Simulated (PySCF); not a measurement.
Constitutional and geometric isomers with formula CH8Si3. Gas-phase values, no solvent. One relaxed conformer stands for each flexible species; it need not be the lowest. Strings in code marks are SMILES.

These are PBE-D3(BJ)/def2-TZVP // PBE0-D3(BJ)/def2-TZVP (PySCF 2.14.0) values and carry that method's errors. 

```tsv
species	HOMO–LUMO gap (eV)	dipole moment (D)	LUMO (eV)
`[SiH3][Si@@H]1C[SiH2]1`	…	0.51	-1.29
`[SiH2]=C[SiH2][SiH3]` (Si–C–Si–Si torsion 0°)	3.48	–	-2.51
`C[SiH2][SiH]=[SiH2]` (C–Si–Si–Si torsion 2°)	2.60	–	-2.50
`[SiH2]1[SiH2]C[SiH2]1`	4.50	0.65	…
`[Si](C)([SiH3])=[SiH2]`	2.63	1.31	-2.29
`C/[SiH]=[SiH]/[SiH3]`	2.60	1.63	…
`C/[SiH]=[SiH]\[SiH3]`	…	…	-2.37
`[SiH2]=C([SiH3])[SiH3]`	3.40	1.86	-2.75
```

Problem. Fill in the missing entries.

Solution. 
- `[SiH3][Si@@H]1C[SiH2]1`, HOMO–LUMO gap (eV): 4.41
- `[SiH2]1[SiH2]C[SiH2]1`, LUMO (eV): -1.66
- `C/[SiH]=[SiH]/[SiH3]`, LUMO (eV): -2.36
- `C/[SiH]=[SiH]\[SiH3]`, HOMO–LUMO gap (eV): 2.58
- `C/[SiH]=[SiH]\[SiH3]`, dipole moment (D): 1.38
